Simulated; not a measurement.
Pr V, configuration [Xe] 4f1. Method: scalar-relativistic Kohn-Sham, LDA (Slater exchange, Perdew-Wang correlation), spin-unpolarised, spherical densities, point nucleus; computed with a radial shooting solver on a logarithmic mesh with Libxc functionals.

Normalised radial functions P(r) = r R(r), r in bohr:

r	4d	4f	5d
0.00239	0.0001	0.0000	0.0000
0.002782	0.0001	0.0000	0.0000
0.003213	0.0001	0.0000	0.0001
0.00374	0.0002	0.0000	0.0001
0.004319	0.0003	0.0000	0.0001
0.005029	0.0005	0.0000	0.0002
0.005807	0.0008	0.0000	0.0003
0.006707	0.0011	0.0000	0.0004
0.007808	0.0017	0.0000	0.0006
0.009017	0.0025	0.0000	0.0009
0.0105	0.0038	0.0000	0.0013
0.01212	0.0056	0.0000	0.0020
0.01411	0.0084	0.0001	0.0030
0.0163	0.0123	0.0001	0.0043
0.01898	0.0182	0.0002	0.0064
0.02191	0.0263	0.0003	0.0093
0.02551	0.0384	0.0006	0.0135
0.02946	0.0544	0.0009	0.0191
0.0343	0.0778	0.0016	0.0274
0.03961	0.1078	0.0027	0.0379
0.04575	0.1472	0.0044	0.0517
0.05326	0.2009	0.0073	0.0706
0.06151	0.2646	0.0116	0.0928
0.0716	0.3456	0.0187	0.1211
0.08269	0.4333	0.0290	0.1515
0.09627	0.5325	0.0453	0.1857
0.1112	0.6240	0.0678	0.2168
0.1294	0.7037	0.1015	0.2431
0.1495	0.7460	0.1455	0.2554
0.174	0.7346	0.2073	0.2476
0.201	0.6520	0.2823	0.2138
0.2321	0.4875	0.3740	0.1505
0.2702	0.2242	0.4874	0.0522
0.312	-0.0950	0.6061	-0.0635
0.3633	-0.4699	0.7350	-0.1935
0.4195	-0.8132	0.8500	-0.3027
0.4884	-1.1063	0.9505	-0.3771
0.564	-1.2737	1.0140	-0.3874
0.6566	-1.3100	1.0387	-0.3218
0.7583	-1.2178	1.0190	-0.1884
0.8828	-1.0212	0.9553	0.0112
1.02	-0.7874	0.8614	0.2295
1.187	-0.5408	0.7376	0.4556
1.371	-0.3420	0.6082	0.6335
1.583	-0.1941	0.4775	0.7502
1.843	-0.0937	0.3485	0.7911
2.128	-0.0409	0.2423	0.7509
2.478	-0.0144	0.1523	0.6399
2.862	-0.0045	0.0895	0.4957
3.331	-0.0010	0.0456	0.3360
3.847	-0.0002	0.0212	0.2051
4.479	0.0000	0.0081	0.1051
5.173	0.0000	0.0027	0.0476
6.022	0.0000	0.0007	0.0170
6.954	0.0000	0.0002	0.0052
8.096	0.0000	0.0000	0.0012
9.35	0.0000	0.0000	0.0002

4d: eigenvalue -161.08 eV, 1 radial node at r = 0.300 bohr, <r> = 0.717 bohr, 90 % of the charge inside 1.08 bohr. 4f: eigenvalue -48.922 eV, 0 radial nodes, <r> = 0.930 bohr, 90 % of the charge inside 1.54 bohr. 5d (empty): eigenvalue -35.991 eV, 2 radial nodes at r = 0.289, 0.876 bohr, <r> = 2.08 bohr, 90 % of the charge inside 3.04 bohr.

The calculation behind this needed 0.19 s of wall time on one thread (processor not recorded).
